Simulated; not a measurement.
Species: Hs VIII. Configuration: [Rn] 5f14 6d1.

Method: Dirac Kohn-Sham, PBE, spin-unpolarised, spherical densities, finite nucleus; open shells fill j = l - 1/2 first; Fermi nuclear charge, rms radius 5.97 fm (estimated from 0.836 A^(1/3) + 0.57 fm); computed with a radial shooting solver on a logarithmic mesh with Libxc functionals.

Energy parts (hartree):
| part | energy |
|---|---|
| total | -42850.8306 |
| kinetic | 58834.2113 |
| electron-nucleus | -116182.9794 |
| Hartree | 15147.7459 |
| exchange-correlation | -649.8084 |

Orbitals (lengths in bohr, moments of r in powers of bohr):
[
 {"orbital": "1s1/2", "occ.": "2", "eigenvalue (hartree)": "-6378.304", "<r>": "0.01052", "<r^4>": "7.873e-08", "small-component weight": "1.88e-01"},
 {"orbital": "2s1/2", "occ.": "2", "eigenvalue (hartree)": "-1275.629", "<r>": "0.04319", "<r^4>": "9.692e-06", "small-component weight": "4.59e-02"},
 {"orbital": "2p1/2", "occ.": "2", "eigenvalue (hartree)": "-1240.763", "<r>": "0.03386", "<r^4>": "5.156e-06", "small-component weight": "4.64e-02"},
 {"orbital": "2p3/2", "occ.": "4", "eigenvalue (hartree)": "-916.1934", "<r>": "0.04655", "<r^4>": "0.00001385", "small-component weight": "3.59e-02"},
 {"orbital": "3s1/2", "occ.": "2", "eigenvalue (hartree)": "-340.3772", "<r>": "0.1139", "<r^4>": "0.0003470", "small-component weight": "1.61e-02"},
 {"orbital": "3p1/2", "occ.": "2", "eigenvalue (hartree)": "-323.5206", "<r>": "0.1056", "<r^4>": "0.0002824", "small-component weight": "1.61e-02"},
 {"orbital": "3p3/2", "occ.": "4", "eigenvalue (hartree)": "-245.7124", "<r>": "0.1282", "<r^4>": "0.0005761", "small-component weight": "1.30e-02"},
 {"orbital": "3d3/2", "occ.": "4", "eigenvalue (hartree)": "-219.2621", "<r>": "0.1095", "<r^4>": "0.0003495", "small-component weight": "1.29e-02"},
 {"orbital": "3d5/2", "occ.": "6", "eigenvalue (hartree)": "-205.3595", "<r>": "0.1158", "<r^4>": "0.0004208", "small-component weight": "1.22e-02"},
 {"orbital": "4s1/2", "occ.": "2", "eigenvalue (hartree)": "-97.29056", "<r>": "0.2446", "<r^4>": "0.006578", "small-component weight": "6.19e-03"},
 {"orbital": "4p1/2", "occ.": "2", "eigenvalue (hartree)": "-89.15248", "<r>": "0.2404", "<r^4>": "0.006392", "small-component weight": "6.11e-03"},
 {"orbital": "4p3/2", "occ.": "4", "eigenvalue (hartree)": "-67.31914", "<r>": "0.2822", "<r^4>": "0.01185", "small-component weight": "4.91e-03"},
 {"orbital": "4d3/2", "occ.": "4", "eigenvalue (hartree)": "-54.60193", "<r>": "0.2741", "<r^4>": "0.01140", "small-component weight": "4.69e-03"},
 {"orbital": "4d5/2", "occ.": "6", "eigenvalue (hartree)": "-50.94052", "<r>": "0.2855", "<r^4>": "0.01328", "small-component weight": "4.43e-03"},
 {"orbital": "4f5/2", "occ.": "6", "eigenvalue (hartree)": "-34.21159", "<r>": "0.2654", "<r^4>": "0.01128", "small-component weight": "4.08e-03"},
 {"orbital": "4f7/2", "occ.": "8", "eigenvalue (hartree)": "-33.15154", "<r>": "0.2708", "<r^4>": "0.01211", "small-component weight": "3.98e-03"},
 {"orbital": "5s1/2", "occ.": "2", "eigenvalue (hartree)": "-26.52454", "<r>": "0.4882", "<r^4>": "0.09899", "small-component weight": "2.28e-03"},
 {"orbital": "5p1/2", "occ.": "2", "eigenvalue (hartree)": "-22.97323", "<r>": "0.4980", "<r^4>": "0.1098", "small-component weight": "2.17e-03"},
 {"orbital": "5p3/2", "occ.": "4", "eigenvalue (hartree)": "-16.92259", "<r>": "0.5822", "<r^4>": "0.2046", "small-component weight": "1.70e-03"},
 {"orbital": "5d3/2", "occ.": "4", "eigenvalue (hartree)": "-11.73988", "<r>": "0.6221", "<r^4>": "0.2839", "small-component weight": "1.46e-03"},
 {"orbital": "5d5/2", "occ.": "6", "eigenvalue (hartree)": "-10.86581", "<r>": "0.6485", "<r^4>": "0.3353", "small-component weight": "1.36e-03"},
 {"orbital": "6s1/2", "occ.": "2", "eigenvalue (hartree)": "-7.01778", "<r>": "1.017", "<r^4>": "1.846", "small-component weight": "6.38e-04"},
 {"orbital": "6p1/2", "occ.": "2", "eigenvalue (hartree)": "-5.80083", "<r>": "1.090", "<r^4>": "2.490", "small-component weight": "5.54e-04"},
 {"orbital": "5f5/2", "occ.": "6", "eigenvalue (hartree)": "-4.87855", "<r>": "0.7835", "<r^4>": "0.8722", "small-component weight": "9.25e-04"},
 {"orbital": "5f7/2", "occ.": "8", "eigenvalue (hartree)": "-4.71076", "<r>": "0.8021", "<r^4>": "0.9606", "small-component weight": "8.87e-04"},
 {"orbital": "6p3/2", "occ.": "4", "eigenvalue (hartree)": "-4.59554", "<r>": "1.294", "<r^4>": "4.896", "small-component weight": "3.99e-04"},
 {"orbital": "6d3/2", "occ.": "1", "eigenvalue (hartree)": "-3.12362", "<r>": "1.566", "<r^4>": "10.89", "small-component weight": "2.69e-04"},
 {"orbital": "6d5/2", "occ.": "0", "eigenvalue (hartree)": "-2.99849", "<r>": "1.630", "<r^4>": "12.67", "small-component weight": "2.51e-04"}
]

The highest occupied level is 6d3/2 at -84.998 eV. The density falls to 0.001 e/bohr^3 at r = 2.82 bohr. The electron density at the nucleus is 2.46e+07 e/bohr^3. Summed over all electrons, <r^2> = 35.70 bohr^2, which gives a Langevin (diamagnetic) susceptibility term of -28.3 x 10^-6 cm^3/mol. For comparison, the ionisation energy in NIST's Atomic Spectra Database is 91.7 eV (semi-empirical). In exact Kohn-Sham theory the highest level is minus the ionisation energy, but local and semilocal functionals leave it too shallow, through self-interaction and a potential that decays too fast; potentials with the right tail come closer.

Beside tabulated values, note that spin-unpolarised runs miss the spin-polarisation part of the exchange energy of open shells.

The run behind this needed 0.19 s on one thread (processor not recorded).
